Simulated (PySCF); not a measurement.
Precursor series Hf NH2-N(CH3)2. Isolated molecules, 0 K electronic values unless said otherwise. One relaxed conformer stands for each flexible species; it need not be the lowest.

Quantity: redistribution energy (mixed species minus the weighted end members), in kcal/mol.

Level 1: B3LYP/6-31G* (LANL2DZ on Hf) // PBE-D3(BJ)/def2-SVP (PySCF)
Level 2: B3LYP/LANL2DZ // PBE-D3(BJ)/def2-SVP (PySCF)
Level 3: PBE/6-31G* (LANL2DZ on Hf) // PBE-D3(BJ)/def2-SVP (PySCF)
Level 4: SVWN5/6-31G* (LANL2DZ on Hf) // PBE-D3(BJ)/def2-SVP (PySCF)

| species | level 1 | level 2 | level 3 | level 4 |
|---|---|---|---|---|
| 2 of 4 NH2 replaced by N(CH3)2: [Hf(NH2)2(N(CH3)2)2] | -0.65 | -0.37 | -0.66 | -0.50 |
| 3 of 4 NH2 replaced by N(CH3)2: [Hf(NH2)(N(CH3)2)3] | -0.17 | 0.03 | -0.20 | -0.13 |
